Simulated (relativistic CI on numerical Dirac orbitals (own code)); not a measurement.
**Cm³⁺ (5f7) in a crystal field**

Calculated by Dirac-Coulomb-Breit CI, orbitals from a KLI potential per configuration, QED by a radiative potential, one configuration in a parametric crystal field, unscaled Slater integrals (own radial code). With so little scaling, terms lie 10 to 35 % too far apart, which can change the order of excited levels.

Field parameters in Wybourne normalisation; cubic f-shell fields have B⁴₄ = √(5/14) B⁴₀ and B⁶₄ = −√(7/2) B⁶₀. The field is a parameter set, without covalency.

S and J are read from ⟨S²⟩ = S(S + 1) and ⟨J²⟩ = J(J + 1) of each level; they are not fictitious spins.

Oh, B40 = -2820, B60 = 2180 cm⁻¹, the lowest 10 levels:

| E (cm⁻¹) | Degeneracy | Irrep | S | J |
| --- | --- | --- | --- | --- |
| 0.0 | 2 | Γ6 | 3.37 | 3.50 |
| 0.9 | 4 | Γ8 | 3.37 | 3.50 |
| 5.6 | 2 | Γ7 | 3.37 | 3.50 |
| 23732 | 4 | Γ8 | 2.20 | 3.65 |
| 24009 | 2 | Γ6 | 2.26 | 3.72 |
| 24488 | 2 | Γ7 | 2.27 | 3.58 |
| 26137 | 2 | Γ7 | 2.36 | 3.11 |
| 26265 | 4 | Γ8 | 2.38 | 2.99 |
| 27722 | 2 | Γ6 | 2.20 | 3.55 |
| 27957 | 4 | Γ8 | 2.34 | 3.17 |

Principal g values of the ground doublet: 4.57, 4.57, 4.57.

Oh, B40 = -4200, B60 = 2140 cm⁻¹, the lowest 16 levels:

```csv
E (cm⁻¹),Degeneracy,Irrep,S,J
0.0,2,Γ6,3.37,3.50
1.8,4,Γ8,3.37,3.50
8.0,2,Γ7,3.37,3.50
23689,4,Γ8,2.20,3.66
23880,2,Γ6,2.25,3.73
24590,2,Γ7,2.28,3.57
26139,2,Γ7,2.36,3.14
26223,4,Γ8,2.39,3.00
27646,2,Γ6,2.20,3.56
27911,4,Γ8,2.29,3.43
28035,4,Γ8,2.36,2.86
28495,2,Γ7,2.24,3.60
29292,4,Γ8,2.27,4.53
29294,2,Γ6,2.27,4.56
29893,4,Γ8,2.29,4.64
30542,4,Γ8,2.32,7.99
```

Principal g values of the ground doublet: 4.57, 4.57, 4.57.

The next free-ion level lies 24288 cm⁻¹ above the lowest; the field splits the ground level into components whose J stays near 7/2 as long as their spread is small against that gap.

Levels of this model without a field, named by their leading LS term: 8S°_7/2 0, 6P°_7/2 24288, 6P°_5/2 26719, 6I°_7/2 28019, 6P°_3/2 28583, 6I°_9/2 29576, 6I°_17/2 30758, 6I°_11/2 31045 cm⁻¹.
